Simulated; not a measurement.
Species: Mt. Configuration: [Rn] 5f14 6d7 7s2 (a chosen configuration; the ground configuration is not known). Method: scalar-relativistic Kohn-Sham, LDA (Slater exchange, VWN5 correlation), spin-polarised, spherical densities, point nucleus; open shells are filled with parallel spins first (spin-orbit coupling, left out, can overturn this in heavy ions); computed with a radial shooting solver on a logarithmic mesh with Libxc functionals.

Unscreened Slater integrals over Kohn-Sham orbitals (hartree). They are taken over the spin-up orbitals. Empty in this configuration: 7p.

\begin{tabular}{lr}
integral & value \\ \hline
F0(6d,6d) & 0.46178 \\
F2(6d,6d) & 0.23976 \\
F4(6d,6d) & 0.15829 \\
F0(6d,7s) & 0.38261 \\
G2(6d,7s) & 0.14228 \\
F0(6d,5f) & 0.58932 \\
F2(6d,5f) & 0.16600 \\
F4(6d,5f) & 0.081179 \\
G1(6d,5f) & 0.058992 \\
G3(6d,5f) & 0.051365 \\
G5(6d,5f) & 0.040933 \\
F0(6d,7p) & 0.25216 \\
F2(6d,7p) & 0.079558 \\
G1(6d,7p) & 0.045725 \\
G3(6d,7p) & 0.032806 \\
F0(7s,7s) & 0.34174 \\
F0(7s,5f) & 0.43868 \\
G3(7s,5f) & 0.017892 \\
F0(7s,7p) & 0.24187 \\
G1(7s,7p) & 0.10693 \\
F0(5f,5f) & 1.1628 \\
F2(5f,5f) & 0.58989 \\
F4(5f,5f) & 0.39193 \\
F6(5f,5f) & 0.29068 \\
F0(5f,7p) & 0.26676 \\
F2(5f,7p) & 0.026777 \\
G2(5f,7p) & 0.0055839 \\
G4(5f,7p) & 0.0050082 \\
F0(7p,7p) & 0.20006 \\
F2(7p,7p) & 0.10405 \\
\end{tabular}

Derived for the open shells (J is the average intra-shell exchange parameter used in DFT+U). 6d: Racah B = F2/49 - 5 F4/441 = 0.003098 hartree, C = 35 F4/441 = 0.01256 hartree, C/B = 4.05, F4/F2 = 0.660, J = (F2 + F4)/14 = 0.02843 hartree.

Run time: the run behind this needed 0.56 s of wall time on one thread of Arm Neoverse N1. The host was shared with other jobs, which can slow a run.
